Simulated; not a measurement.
Reactions of CH₄BFO, SMILES `COBF`.

Program: an electronic-structure code. Geometries: PBE0-D4/def2-TZVP. ΔE: electronic, gas phase. CCSD(T)/CBS adds triple-zeta CCSD(T) − MP2 to the extrapolated MP2 energy (def2 sets, frozen cores). This one scheme is used for every species. DFT in def2-TZVPP. def2 core potentials past Kr. For Br, Ge, In, Sn outer-core shells are correlated without core-valence functions, which leaves a few kJ/mol of doubt a bond. Scalar relativity is left out up to krypton. One conformer a species, not always the lowest. Close contacts that the SMILES don't draw, and that count in the energies: S···Al 2.50 Å in `[CH3][AlH][CH2]S`.

```csv
reaction,PBE-D4 (kcal/mol),HF/CBS(def2) (kcal/mol),CCSD/CBS(def2) (kcal/mol),MP2/CBS(def2) (kcal/mol)
`COBF` + `CB(N)[SiH3]` → `COB(N)F` + `CB[SiH3]`,12.8,6.7,10.2,11.9
`COBF` + `N[SiH](Cl)[GeH3]` → `N[SiH](Cl)BF` + `C[O][GeH3]`,42.7,40.1,42.2,42.8
`COBF` + `[CH3][Al]([Br])[Br]` → `COB(F)Br` + `[CH3][AlH][Br]`,21.7,25.9,24.3,24.5
`COBF` + `[CH3][AlH][CH2]S` → `COBS` + `[CH3][AlH][CH2]F`,36.3,35.6,37.9,40.5
`COBF` + `C#CO[SiH2]F` → `COB(F)[SiH2]F` + `C#CO`,26.7,38.8,33.7,35.3
`COBF` + `N=C=O` → `O=C=NBF` + CH₃OH,8.9,8.2,9.2,8.9
`COBF` + `[OH][InH2]` → `FB[O][InH2]` + CH₃OH,-3.4,-4.7,-5.0,-4.9
`COBF` + `[NH2][GeH2][OH]` → `[NH2][GeH2][O]BF` + CH₃OH,-2.4,-3.2,-2.7,-2.6
`COBF` + `C=N` → `C=NBF` + CH₃OH,12.5,18.1,16.3,15.7
`COBF` + `[NH2][Sn][N]([SiH3])[SiH3]` → `FBN([SiH3])[SiH3]` + `C[O][Sn][NH2]`,4.6,4.5,5.2,6.1
```

Problem. Give the CCSD(T)/CBS values in the same order. (An estimate is asked.)

Solution. The program gave: 11.2, 42.3, 23.9, 38.4, 33.0, 9.4, -5.1, -2.7, 16.2, 5.5 kcal/mol.

Largest T1 diagnostic: 0.018, for `N=C=O`.

Wall times of runs on species here (4 to 13 atoms): PBE-D4/def2-TZVPP single point (28 runs), 0.5 to 14 s each; PBE0-D4/def2-TZVP vibrational analysis (25 runs), 10 s to 4.6 min each. They ran on 2 to 4 threads of various AMD EPYC, Arm Neoverse and Intel Xeon processors (where recorded). Some hosts were shared, and the program was a development build.
